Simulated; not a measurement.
Reactions of `C=[N][In]([F])[SH]`.

Gas-phase electronic energies from the program, PBE0-D4/def2-TZVP geometries. CBS: MP2 limit from def2 TZ/QZ plus the TZ coupled-cluster correction, frozen cores. This one scheme is used for every species, atoms too. For atomizations the MP2-based limit and the directly extrapolated one differ by several kJ/mol either way, and by 10 to 25 for some Ge, Se and Sn compounds, so smaller differences from it don't rank the levels. No spin–orbit coupling; open shells (•) take unrestricted orbitals. Spin–orbit coupling would lower the free atoms: a little for C, F, S; strongly for In. def2 core potentials past Kr. For Br, In outer-core shells are correlated without core-valence functions, so the limit isn't a true one: a few kJ/mol of doubt a bond, and 10 to 20 or more in all where bonds break to atoms. Scalar relativity is left out up to krypton. Each species was taken in one conformer, which may not be the lowest.

(1) Order these by ΔE at CCSD(T)/CBS, lowest first. (Estimate.)
A. `C=[N][In]([F])[SH]` + H₂S → `[F][In]([SH])[SH]` + `C=N`
B. `C=[N][In]([F])[SH]` → C• + F• + 3 H• + In• + N• + S•
C. `C=[N][In]([F])[SH]` + CH₃OH → `C[O][In]([F])[SH]` + `C=N`
D. `C=[N][In]([F])[SH]` + silanol → `[F][In]([SH])[O][SiH3]` + `C=N`
E. `C=[N][In]([F])[SH]` + HBr → `[F][In]([SH])[Br]` + `C=N`

Largest T1 diagnostic: 0.016, for `C=[N][In]([F])[SH]`.

Results:

(1) E (-132.0 kJ/mol), A (-92.0 kJ/mol), D (-45.3 kJ/mol), C (-23.5 kJ/mol), B (+2667.8 kJ/mol).

Wall times of runs on species here (2 to 9 atoms): PBE0-D4/def2-TZVP relaxation (10 runs), 0.6 s to 1.8 min each; PBE0-D4/def2-TZVP vibrational analysis (10 runs), 2.9 s to 4.4 min each. They ran on 2 to 4 threads of various AMD EPYC, Arm Neoverse and Intel Xeon processors (where recorded). Some hosts were shared, and the program was a development build.
